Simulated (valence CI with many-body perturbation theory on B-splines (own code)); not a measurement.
## Cn³¹⁺: key properties

Method: configuration interaction combined with many-body perturbation theory (CI+MBPT): three valence electrons over a frozen Dirac-Fock core [Xe] 4f14 5d10, a basis of 7 s, 7 p, 7 d, 7 f, 4 g, 2 h functions for each j, with the one-electron correlation potential Σ1 (screened to all orders), the two-electron term Σ2, the three-electron term Σ3, Breit, model QED; selected single and double excitations, second order for the rest, scaled by the run's own slope (own B-spline code, finite nucleus).

No measured spectrum was set against this ion. As an estimate, large intervals hold to a few tenths of a per cent, small ones and those within an open d or f shell to about a per cent. Excitations out of the core, of the other parity, are not computed and may begin above about 161 eV (a cautious bound); beyond it only levels of the ground parity were kept, without lifetimes. The start configuration was taken from a lighter ion of the sequence.

Levels are named by their leading jj configuration (3d3/2^4 stands for four electrons in 3d with j = 3/2), which in mixed levels can hold well under half, so a name can repeat and another be missing.

Rates and lifetimes use the calculated energies. Strong lines usually hold to 10 to 20 %, long lifetimes can be off by a factor of two.

Question: What is the ground level?

Answer: (5f5/2^3) J=9/2, composition 61 % 5f3 4I° + 32 % 5f3 2H° + 6 % 5f3 2G°, g = 0.811.

Question: What is the ionisation energy?

Answer: 875.64 eV.

Question: Name the longest-lived excited levels whose lifetime is computed, and their main decay.

Answer: (5f5/2^3) J=5/2 at 5.50 eV lives 200 ms, mostly by M1 to (5f5/2^3) J=3/2; (5f5/2^2 5f7/2) J=15/2 at 12.56 eV lives 42.4 ms, mostly by M1 to (5f5/2^2 5f7/2) J=13/2; (5f5/2^2 5f7/2) J=13/2 at 10.85 eV lives 3.99 ms, mostly by M1 to (5f5/2^2 5f7/2) J=11/2. The lifetime of (5f5/2^3) J=3/2 is too uncertain to give, and may be longer.

Question: How well does LS coupling describe the low levels?

Answer: Among the lowest 20 levels the leading LS term, summed over configurations, holds 53 % on average. For single configurations the figures are 53 % in LS and 96 % in jj coupling. Terms mix most in the J = 9/2 level at 14.88 eV, where the leading one holds 35 %.

Question: Where does the other parity begin?

Answer: At (5f5/2^2 6s) J=7/2, 15.31 eV.

Timing: the calculation behind this took 95 s of wall time on one thread of Intel Xeon at 2.3 GHz. The host was shared with other jobs.
